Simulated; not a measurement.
Consider the cleavage of the B–Si bond: `B[SiH](Br)N=C` + `OCO[SiH3]` → `BOCO[SiH3]` + `C=N[SiH2]Br`.

Calculated with an electronic-structure code (gas phase, PBE0-D4/def2-TZVP geometries, no zero-point term in ΔE). CCSD(T)/CBS adds triple-zeta CCSD(T) − MP2 to the extrapolated MP2 energy (def2 sets, frozen cores). Functionals use def2-TZVPP. For Br outer-core shells are correlated without core-valence functions, which leaves a few kJ/mol of doubt a bond. Scalar relativity is left out up to krypton. One conformer a species, not always the lowest. Close contacts that the SMILES don't draw, and that count in the energies: Br···B 2.40 Å in `B[SiH](Br)N=C`.

CCSD(T)/CBS gives -37.6 kcal/mol.

Problem. Another level gave -33.3 kcal/mol. Which?
A. PBE0/def2-TZVPP
B. LC-ωPBE/def2-TZVPP
C. r2SCANh/def2-TZVPP
D. ωB97M-V/def2-TZVPP

Solution. A. PBE0 -33.3, LC-ωPBE -36.6, ωB97M-V -37.6, r2SCANh -34.9 kcal/mol.

Largest T1 diagnostic among the species: 0.013.

Leaving LDA and LC-ωPBE aside and taking each functional with its dispersion term where it has one, the values, not all of them listed here, spread over 10.8 kcal/mol, from BHLYP-D4 to PBE-D4. LDA lies +1.1 kcal/mol from PBE without D4. From r2SCAN to r2SCAN0 (25 % exact exchange), in def2-TZVPP and without D4, ΔE moves by −1.6 kcal/mol. At CCSD(T), def2-SVP lies −5.2 kcal/mol from the extrapolated value and def2-TZVPP −0.4 kcal/mol.

CCSD(T)/CBS has its own doubt, a few kJ/mol and more with outer-core shells, so smaller differences from it don't rank the levels.

Wall-clock times of runs on species here (8 to 12 atoms): PBE-D4/def2-TZVPP single point (4 runs), 1.6 to 3.2 s each; BHLYP-D4/def2-TZVPP single point (4 runs), 1.9 to 3.7 s each; B97M-V/def2-TZVPP single point (4 runs), 7 to 12 s each; PBE0-D4/def2-TZVP vibrational analysis (4 runs), 72 s to 3.2 min each. They ran on 2 to 4 threads of Arm Neoverse V1 or Arm Neoverse V2 (where recorded). Some hosts were shared, so the times are rough. The program was a development build.
